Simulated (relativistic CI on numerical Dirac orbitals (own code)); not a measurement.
**Line list: Electric-dipole lines, Ac⁷⁸⁺**

These numbers are calculated, not measured: Dirac-Coulomb-Breit CI, separate exchange-only KLI orbitals for each configuration, model QED, unscaled Slater integrals (own radial code, finite nucleus).

Configurations in the expansion (outside the closed core [Ne]): 3s, 3p, 3d, 4s, 4p, 4d, 4f, 5s, 5p, 5d, 5f, 5g, 6s, 6p, 6d. Levels of other configurations are missing.

```tsv
λ vac (nm)	Lower	Upper	A (s⁻¹)	E lower (10³ cm⁻¹)	E upper (10³ cm⁻¹)
0.18774	3p 2P°_3/2 [3]	5d 2D_5/2 [17]	1.41e+14	9111.1	62377.3
0.19397	3d 2D_3/2 [4]	5f 2F°_5/2 [18]	1.91e+14	11002.9	62556.7
0.19954	3d 2D_5/2 [5]	5f 2F°_7/2 [19]	1.90e+14	12598.2	62713.6
0.22648	3p 2P°_1/2 [2]	4d 2D_3/2 [9]	1.97e+14	1745.7	45899.3
0.23716	3s 2S_1/2 [1]	4p 2P°_1/2 [7]	1.59e+14	0.0	42166.0
0.26683	3p 2P°_3/2 [3]	4d 2D_5/2 [10]	2.70e+14	9111.1	46588.3
0.27820	3d 2D_3/2 [4]	4f 2F°_5/2 [11]	5.38e+14	11002.9	46948.4
0.28856	3d 2D_5/2 [5]	4f 2F°_7/2 [12]	5.51e+14	12598.2	47253.4
0.30922	3p 2P°_3/2 [3]	4s 2S_1/2 [6]	1.34e+14	9111.1	41450.7
0.50362	4p 2P°_1/2 [7]	5d 2D_3/2 [16]	3.24e+13	42166.0	62022.4
0.58158	4p 2P°_3/2 [8]	5d 2D_5/2 [17]	5.32e+13	45182.8	62377.3
0.60033	4d 2D_3/2 [9]	5f 2F°_5/2 [18]	9.47e+13	45899.3	62556.7
0.62015	4d 2D_5/2 [10]	5f 2F°_7/2 [19]	1.00e+14	46588.3	62713.6
0.63333	4f 2F°_5/2 [11]	5g 2G_7/2 [20]	1.63e+14	46948.4	62737.9
0.64196	4f 2F°_7/2 [12]	5g 2G_9/2 [21]	1.66e+14	47253.4	62830.6
0.68407	4p 2P°_3/2 [8]	5s 2S_1/2 [13]	4.35e+13	45182.8	59801.2
1.0778	5p 2P°_3/2 [15]	6d 2D_5/2 [26]	1.53e+13	61672.3	70950.4
1.0802	3p 2P°_1/2 [2]	3d 2D_3/2 [4]	7.88e+12	1745.7	11002.9
1.0976	3s 2S_1/2 [1]	3p 2P°_3/2 [3]	1.06e+13	0.0	9111.1
1.2806	5p 2P°_3/2 [15]	6s 2S_1/2 [22]	1.71e+13	61672.3	69481.2
2.6786	4p 2P°_1/2 [7]	4d 2D_3/2 [9]	2.22e+12	42166.0	45899.3
2.6794	4s 2S_1/2 [6]	4p 2P°_3/2 [8]	2.52e+12	41450.7	45182.8
2.8677	3p 2P°_3/2 [3]	3d 2D_5/2 [5]	5.29e+11	9111.1	12598.2
5.3445	5s 2S_1/2 [13]	5p 2P°_3/2 [15]	8.12e+11	59801.2	61672.3
5.3636	5p 2P°_1/2 [14]	5d 2D_3/2 [16]	7.59e+11	60157.9	62022.4
7.1147	4p 2P°_3/2 [8]	4d 2D_5/2 [10]	1.49e+11	45182.8	46588.3
9.3791	6s 2S_1/2 [22]	6p 2P°_3/2 [24]	3.20e+11	69481.2	70547.4
9.4229	6p 2P°_1/2 [23]	6d 2D_3/2 [25]	3.08e+11	69683.6	70744.8
14.183	5p 2P°_3/2 [15]	5d 2D_5/2 [17]	5.16e+10	61672.3	62377.3
24.812	6p 2P°_3/2 [24]	6d 2D_5/2 [26]	2.12e+10	70547.4	70950.4
```

Terms are leading LS components. Brackets give the number of a level in order of energy, since labels repeat. The list gives strong lines, with weight on those to low levels, without lines whose two gauges differ by over a factor of 2.5. Levels whose partners in the same complex of configurations lie outside the list can be far off, and so can their lines. Rates are taken at the computed energies, electric ones in the length gauge.

At this charge energies of transitions that change n are usually good to better than 1 %, and those within a shell (Δn = 0) to a few per cent.

Task: From the table, what is the radiative lifetime of 5d 2D_5/2?

Result: The listed rates from this level add up to about 1.94e+14 s⁻¹, 98 % of its decay; with all channels τ = 5.04e-15 s.

The calculation behind this took 1.1 s of wall time on one thread (processor not recorded).
